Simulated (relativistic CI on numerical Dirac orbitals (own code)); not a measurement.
# Inner-shell lines of Os⁶⁷⁺

Calculated at this level of theory: Dirac-Coulomb-Breit CI, orbitals from a KLI potential per configuration, QED by a radiative potential, valence Slater integrals scaled by 0.85 (own radial code, finite nucleus).

Configuration list: 1s²2s²2p⁵, 1s2s²2p⁶, 1s2s²2p⁵3p, 1s²2s2p⁶, 1s2s2p⁶3p. Levels of other configurations are missing.

The table holds the strongest lines. The upper levels have an inner-shell vacancy. Auger decay, open to those above the ionisation limit, is not computed, and radiative decays to configurations outside the model are missing too. Absolute energies can be off by a few tenths of a per cent, and at this charge the scaling can make term splittings too narrow, so close lines can change order. LS names give the leading component, which can be well under half, for lower levels too. Brackets number the levels in order of energy.

```tsv
λ (Å)	Upper	Lower	A (s⁻¹)	gA (s⁻¹)
0.200596	1s2s²2p⁶ ²S1/2 [4]	1s²2s²2p⁵ ²P°1/2 [2]	1.99e+16	3.97e+16
0.195619	1s2s²2p⁶ ²S1/2 [4]	1s²2s²2p⁵ ²P°3/2 [1]	3.46e+16	6.91e+16
0.171038	1s2s2p⁶3p ⁴P°3/2 [19]	1s²2s2p⁶ ²S1/2 [3]	2.76e+15	1.11e+16
0.17096	1s2s²2p⁵3p ²D5/2 [5]	1s²2s²2p⁵ ²P°3/2 [1]	2.86e+15	1.72e+16
0.170947	1s2s²2p⁵3p ⁴P3/2 [6]	1s²2s²2p⁵ ²P°3/2 [1]	1.41e+15	5.62e+15
0.170862	1s2s²2p⁵3p ²P1/2 [7]	1s²2s²2p⁵ ²P°3/2 [1]	3.03e+15	6.06e+15
0.170849	1s2s²2p⁵3p ²D3/2 [8]	1s²2s²2p⁵ ²P°3/2 [1]	1.40e+15	5.58e+15
0.170772	1s2s²2p⁵3p ²D3/2 [16]	1s²2s²2p⁵ ²P°1/2 [2]	2.87e+15	1.15e+16
0.170612	1s2s²2p⁵3p ⁴P1/2 [18]	1s²2s²2p⁵ ²P°1/2 [2]	2.92e+15	5.84e+15
0.169949	1s2s2p⁶3p ²P°3/2 [27]	1s²2s2p⁶ ²S1/2 [3]	3.57e+15	1.43e+16
0.169934	1s2s2p⁶3p ²P°1/2 [28]	1s²2s2p⁶ ²S1/2 [3]	5.83e+15	1.17e+16
0.16988	1s2s²2p⁵3p ²P3/2 [10]	1s²2s²2p⁵ ²P°3/2 [1]	3.30e+15	1.32e+16
0.169868	1s2s²2p⁵3p ⁴P5/2 [11]	1s²2s²2p⁵ ²P°3/2 [1]	2.28e+15	1.37e+16
0.169833	1s2s²2p⁵3p ²P1/2 [12]	1s²2s²2p⁵ ²P°3/2 [1]	5.06e+15	1.01e+16
0.169787	1s2s²2p⁵3p ²D5/2 [13]	1s²2s²2p⁵ ²P°3/2 [1]	3.66e+15	2.20e+16
0.169773	1s2s²2p⁵3p ²P3/2 [14]	1s²2s²2p⁵ ²P°3/2 [1]	2.74e+15	1.09e+16
0.169683	1s2s²2p⁵3p ²P3/2 [22]	1s²2s²2p⁵ ²P°1/2 [2]	2.92e+15	1.17e+16
0.169671	1s2s²2p⁵3p ²P1/2 [23]	1s²2s²2p⁵ ²P°1/2 [2]	6.02e+15	1.20e+16
0.169642	1s2s2p⁶3p ²P°3/2 [29]	1s²2s2p⁶ ²S1/2 [3]	2.39e+15	9.56e+15
0.16958	1s2s²2p⁵3p ²D3/2 [24]	1s²2s²2p⁵ ²P°1/2 [2]	3.04e+15	1.22e+16
```

Cost: the calculation behind this took 0.26 s on one thread (processor not recorded).
